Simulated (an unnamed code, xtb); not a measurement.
Relative energy of two structures of C3H8BBr

We compare a, a singlet given by its coordinates, with b, a singlet given by its coordinates. Both are isolated molecules in the gas phase, relaxed with r2SCAN-D4/def2-SVP.

a (Å):

```xyz
13

C    -1.4831    0.0879    2.6082
C    -0.7939   -0.1825    1.3009
C     0.0761    0.9463    0.7625
B    -1.9781   -1.0343    3.5786
Br   -0.1405    0.1952    4.1729
H    -1.5942   -2.1641    3.3916
H    -2.8362   -0.7893    4.3895
H    -1.9797    1.0686    2.6508
H    -0.2286   -1.1270    1.3711
H    -1.6249   -0.3838    0.5942
H    -0.4967    1.8831    0.6670
H     0.9263    1.1392    1.4356
H     0.4811    0.6968   -0.2299
```

Close contacts (Å): C1–C2 1.50, C1–B4 1.56, C1–Br5 2.06, C2–C3 1.52, B4–Br5 2.29, C1–H8 1.10, C2–H9 1.10, C2–H10 1.11, C3–H11 1.10, C3–H12 1.10, C3–H13 1.10, B4–H6 1.21, B4–H7 1.21.

b (Å):

```xyz
13

C    -1.5577   -0.3326   -1.5231
C    -2.2274   -1.3033   -0.5900
C    -0.4501    0.4759   -0.9060
B    -2.2936    0.1733   -2.8133
Br   -0.7485   -1.4308   -3.1549
H    -1.8898    1.1717   -3.3601
H    -3.3654   -0.3054   -3.0977
H    -2.7916   -0.7017    0.1463
H    -2.9455   -1.9499   -1.1117
H    -1.5093   -1.9225   -0.0289
H     0.2695   -0.1419   -0.3453
H     0.0833    1.0822   -1.6502
H    -0.9229    1.1689   -0.1859
```

Close contacts (Å): C1–C2 1.50, C1–C3 1.50, C1–B4 1.57, C1–Br5 2.13, B4–Br5 2.25, C2–H8 1.11, C2–H9 1.10, C2–H10 1.10, C3–H11 1.10, C3–H12 1.10, C3–H13 1.11, B4–H6 1.21, B4–H7 1.21.

Energies in hartree; the thermal terms are from GFN2-xTB frequencies at re-optimised GFN2-xTB minima (ideal gas, soft modes damped towards free rotors, one conformer each, 298.15 K, 1 atm) and include the zero-point energy:

|  | a | b |
| --- | --- | --- |
| E, CCSD(T)/def2-SVP | −2715.757708 | −2715.762466 |
| E, MP2/def2-SVP | −2715.679427 | −2715.684500 |
| E, MP2/def2-TZVPP | −2716.309824 | −2716.314627 |
| zero-point energy | 0.104209 | 0.103445 |
| H(298 K) − E | 0.111812 | 0.111249 |
| G(298 K) − E | 0.073085 | 0.072663 |

**Question.** Correct the CCSD(T) difference for the basis set by the MP2 change, then work out ΔE, ΔE₀, ΔH and ΔG for a → b in kJ/mol (1 Eh = 2625.50 kJ/mol) and the equilibrium ratio [b]/[a].

**Answer.** 1. Differences b − a: CCSD(T) −0.004758, MP2 in the small set −0.005073, MP2 in the large set −0.004803 Eh.
2. ΔE = −0.004758 + (−0.004803 − (−0.005073)) = −0.004488 Eh = −11.78 kJ/mol.
3. ΔE₀ = ΔE + ΔZPE = −0.004488 + (−0.000764) Eh = −13.79 kJ/mol.
4. ΔH = ΔE + (−0.000563) Eh = −13.26 kJ/mol.
5. ΔG = ΔE + (−0.000422) Eh = −12.89 kJ/mol, so ΔS = (ΔH − ΔG)/T = −1.2 J/(mol K).
6. kT = 0.9442 mEh, so K = [b]/[a] = exp(−ΔG/kT) = exp(+5.20) ≈ 180.

Structure b is favoured at this temperature. An error of 4 kJ/mol in ΔG would change K by a factor of 5. Mirror images and further conformers aren't counted.

Other levels gave ΔE = −10.2 (GFN2-xTB); −2.9 (HF/STO-3G, GFN2-xTB geometries); −16.3 (r2SCAN-D4/def2-SVP//GFN2-xTB); −15.0 (r2SCAN-D4/def2-SVP); −7.7 (HF/def2-SVP); −13.3 (MP2/def2-SVP); −12.5 (CCSD(T)/def2-SVP) kJ/mol. The correlated steps freeze 13 core orbitals; the filled d shell of Br is correlated, in a basis made for valence electrons. Programs: unnamed code, xtb 6.7.1.

Wall-clock times with 13 atoms in the input: unnamed code (10 runs), 0.76 to 64 s each. They ran on 2 threads of AMD EPYC (Zen 3). The hosts were shared, so the times are rough. The unnamed code was a development build.
